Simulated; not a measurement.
Input (CCSD(T)/def2-SVPD):

Input:
```yaml
crystal:
  periodic: [false, false, false]
  atoms:
    - {symbol: Mn, position_ang: [-0.00000000, -0.00000000, -0.39540770]}
    - {symbol: O, position_ang: [0.00000000, 0.00000000, 1.23564905]}
basis:
  gaussian:
    orbitals: def2-SVPD
total_charge: 1
magnetization: {spin_polarized: true, initial_magnetization: 4}
correlation: {method: ccsd_t, electrons: outside_noble_gas}
```

Output:

```
Functional definition: HF
integrals: 0.04 GiB planned
591 factors; integrals over basis functions are off by at most 1.4e-3 eV
mean field: 0.16 GiB planned
mean field evaluation 1: about -33298.0591 eV, gradient 5.1e1 eV
mean field evaluation 2: about -33298.2020 eV, gradient 5.1e1 eV
mean field evaluation 4: about -33307.2458 eV, gradient 1.0e1 eV
mean field evaluation 8: about -33307.5147 eV, gradient 2.4e0 eV
mean field evaluation 16: about -33311.1697 eV, gradient 8.7e-2 eV
mean field evaluation 32: about -33311.2072 eV, gradient 8.6e-1 eV
mean field evaluation 64: about -33296.5948 eV, gradient 2.8e1 eV
mean field evaluation 96: about -33308.8366 eV, gradient 2.2e0 eV
mean field evaluation 128: about -33307.2130 eV, gradient 1.7e0 eV
mean field evaluation 160: about -33308.8804 eV, gradient 1.3e-1 eV
mean field evaluation 192: about -33310.0877 eV, gradient 1.2e1 eV
mean field evaluation 224: about -33307.2647 eV, gradient 2.5e0 eV
mean field evaluation 256: about -33299.6615 eV, gradient 2.8e1 eV
mean field evaluation 288: about -33307.4881 eV, gradient 2.3e-6 eV
mean field evaluation 320: about -33309.0121 eV, gradient 2.6e0 eV
mean field evaluation 352: about -33308.0299 eV, gradient 8.8e-1 eV
mean field evaluation 384: about -33308.6451 eV, gradient 5.7e-1 eV
mean field evaluation 416: about -33309.4302 eV, gradient 3.0e0 eV
mean field evaluation 448: about -33304.0878 eV, gradient 3.0e1 eV
mean field evaluation 480: about -33307.2278 eV, gradient 1.6e0 eV
mean field evaluation 512: about -33309.0805 eV, gradient 8.9e-1 eV
mean field evaluation 544: about -33299.9349 eV, gradient 8.8e0 eV
mean field evaluation 576: about -33308.4399 eV, gradient 1.4e0 eV
mean field evaluation 608: about -33308.2064 eV, gradient 2.2e-2 eV
mean field evaluation 640: about -33308.0732 eV, gradient 3.6e0 eV
mean field evaluation 672: about -33308.2059 eV, gradient 1.7e-2 eV
mean field evaluation 704: about -33311.6038 eV, gradient 9.7e-3 eV
mean field evaluation 736: about -33308.0221 eV, gradient 4.9e-3 eV
mean field evaluation 768: about -33308.0230 eV, gradient 1.2e-1 eV
mean field evaluation 800: about -33307.9794 eV, gradient 1.3e-3 eV
mean field evaluation 832: about -33307.5228 eV, gradient 1.6e-1 eV
mean field evaluation 864: about -33307.5240 eV, gradient 5.8e-3 eV
mean field evaluation 896: about -33307.4867 eV, gradient 2.5e-1 eV
mean field evaluation 928: about -33307.0781 eV, gradient 1.4e0 eV
mean field evaluation 960: about -33307.1222 eV, gradient 7.3e-2 eV
mean field evaluation 992: about -33307.1989 eV, gradient 3.5e-1 eV
mean field evaluation 1024: about -33307.3980 eV, gradient 5.0e-4 eV
mean field evaluation 1056: about -33307.3386 eV, gradient 4.9e-3 eV
mean field evaluation 1088: about -33299.4546 eV, gradient 3.1e1 eV
mean field evaluation 1120: about -33308.0256 eV, gradient 1.7e-1 eV
mean field evaluation 1152: about -33308.7069 eV, gradient 8.9e-2 eV
mean field evaluation 1184: about -33306.8730 eV, gradient 3.2e1 eV
mean field evaluation 1216: about -33311.5049 eV, gradient 2.0e0 eV
mean field evaluation 1248: about -33307.8971 eV, gradient 2.8e0 eV
mean field evaluation 1280: about -33308.2045 eV, gradient 1.6e-1 eV
mean field evaluation 1312: about -33308.2046 eV, gradient 1.6e-1 eV
mean field evaluation 1344: about -33307.5240 eV, gradient 2.7e-3 eV
mean field evaluation 1376: about -33307.5268 eV, gradient 3.5e-3 eV
mean field evaluation 1408: about -33307.5240 eV, gradient 1.1e-3 eV
mean field evaluation 1440: about -33307.5268 eV, gradient 1.8e-3 eV
mean field evaluation 1472: about -33307.0511 eV, gradient 1.1e-3 eV
mean field evaluation 1504: about -33307.2745 eV, gradient 9.1e-3 eV
mean field evaluation 1536: about -33307.5661 eV, gradient 1.1e0 eV
mean field evaluation 1568: about -33308.0221 eV, gradient 4.8e-6 eV
mean field -33311.60381929 eV, -1224.1788609429 hartree, gradient 5.1e-6 eV, S^2 6.947888; 30 other end points of the search recorded, 0 dependent functions left out
determinant -33311.60381929 eV, -1224.1788609429 hartree, with singles and doubles -33318.49203989 eV, -1224.4319983810 hartree
determinant -33311.17752564 eV, -1224.1631949403 hartree, with singles and doubles -33318.36735727 eV, -1224.4274163790 hartree
determinant -33309.09590579 eV, -1224.0866968217 hartree, with singles and doubles -33314.99454274 eV, -1224.3034677312 hartree
determinant -33308.88068794 eV, -1224.0787877114 hartree, with singles and doubles -33317.54726510 eV, -1224.3972785477 hartree
determinant -33308.77514177 eV, -1224.0749089612 hartree, with singles and doubles -33317.20171621 eV, -1224.3845798603 hartree
determinant -33308.70763589 eV, -1224.0724281659 hartree, with singles and doubles -33317.79480046 eV, -1224.4063753046 hartree
determinant -33308.49846086 eV, -1224.0647411253 hartree, with singles and doubles -33317.76581132 eV, -1224.4053099734 hartree
determinant -33308.20518775 eV, -1224.0539635373 hartree, with singles and doubles -33315.63588511 eV, -1224.3270366286 hartree
determinant -33308.02209875 eV, -1224.0472351409 hartree, with singles and doubles -33315.36064422 eV, -1224.3169217126 hartree
determinant -33307.48811664 eV, -1224.0276116602 hartree, with singles and doubles -33314.79785014 eV, -1224.2962394116 hartree
determinant -33311.60381929 eV, -1224.1788609429 hartree, with singles and doubles -33318.63295353 eV, -1224.4371768617 hartree
determinant -33311.17752564 eV, -1224.1631949403 hartree, with singles and doubles -33318.49443230 eV, -1224.4320863005 hartree
10 core orbitals not correlated
reference -33311.60381929 eV, -1224.1788609429 hartree; 8, 4 occupied and 39, 43 virtual orbitals, 591 factors
second order -6.23398317 eV of doubles, -0.00000000 eV of singles
coupled cluster: 0.14 GiB planned
cycle   1  -7.02913922 eV  change   -5.0e-6 eV  update   6.0e-6
cycle   2  -7.02914419 eV  change   -5.0e-6 eV  update   5.0e-6
cycle   3  -7.02915902 eV  change   -1.5e-5 eV  update   4.1e-6
cycle   4  -7.02916634 eV  change   -7.3e-6 eV  update   2.2e-6
cycle   5  -7.02917033 eV  change   -4.0e-6 eV  update   1.5e-6
coupled cluster: 0.14 GiB planned
perturbative correction -0.28972426 eV, -0.0106471703 hartree
Total energy: -33318.92271388 eV, -1224.4478253582 hartree
```

This state (charge 1, quintet) is run at the relaxed geometry of the species with charge 0 and multiplicity 6.

The determinant is spin-contaminated: <S^2> is 6.95 against 6.00 for a pure state.
